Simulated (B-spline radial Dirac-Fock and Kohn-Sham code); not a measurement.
Form factor and incoherent scattering function of No⁷⁰⁺

System: the No⁷⁰⁺ ion, configuration [Ar] 3d10 4s2 4p2.

These are calculated numbers from a radial B-spline solver; the model is Dirac-Fock densities. f₀ is the Fourier transform of the spherical electron density, S the Waller-Hartree incoherent function, and s = sin θ/λ. The electron scattering factor follows from the Mott-Bethe formula f_e = 0.023934 Å⁻¹·(Z − f₀)/s².

| s (Å⁻¹) | f₀ | S | f_e (Å) |
| --- | --- | --- | --- |
| 0 | 32.000 | 0.000 | – |
| 0.03 | 31.996 | 0.004 | 1861.643 |
| 0.04 | 31.993 | 0.008 | 1047.222 |
| 0.05 | 31.989 | 0.012 | 670.261 |
| 0.06 | 31.984 | 0.018 | 465.493 |
| 0.07 | 31.978 | 0.024 | 342.024 |
| 0.09 | 31.963 | 0.040 | 206.946 |
| 0.12 | 31.934 | 0.070 | 116.455 |
| 0.15 | 31.898 | 0.110 | 74.570 |
| 0.18 | 31.853 | 0.157 | 51.818 |
| 0.23 | 31.760 | 0.256 | 31.779 |
| 0.29 | 31.620 | 0.403 | 20.029 |
| 0.36 | 31.418 | 0.614 | 13.035 |
| 0.46 | 31.060 | 0.982 | 8.024 |
| 0.57 | 30.579 | 1.466 | 5.261 |
| 0.72 | 29.788 | 2.233 | 3.334 |
| 0.9 | 28.670 | 3.265 | 2.167 |
| 1.13 | 27.044 | 4.669 | 1.405 |
| 1.42 | 24.819 | 6.438 | 0.916 |
| 1.78 | 22.023 | 8.497 | 0.604 |
| 2.23 | 18.780 | 10.807 | 0.401 |
| 2.8 | 15.309 | 13.362 | 0.265 |
| 3.51 | 11.937 | 16.053 | 0.175 |

f₀ starts at the number of electrons, 32, and has fallen to half at s ≈ 2.69 Å⁻¹. The sum of ⟨r²⟩ over the electrons is 0.6199 bohr². For an ion f_e diverges as s goes to zero, because of the net charge.
